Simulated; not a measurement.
AlCl, SMILES `[Al][Cl]` (charge 0, multiplicity 1).

Cartesian coordinates (Å):
SMILES: [Al][Cl]
```xyz
2

Al     1.0801     0.0000     0.0000
Cl    -1.0801     0.0000     0.0000
```
Charge 0, multiplicity 1.

Task: Give the natural occupations of the active orbitals, the CASSCF energy and the corrected energy for frozen-core SC-NEVPT2@CASSCF(2e,2o)/cc-pVTZ // B3LYP-D3(BJ)/def2-TZVP run with an electronic-structure code.

Result: 
```
Property                   Result
-------------------  ------------
natural occupations    1.92, 0.08
CASSCF energy        -701.5274 Ha
corrected energy     -701.7505 Ha
```
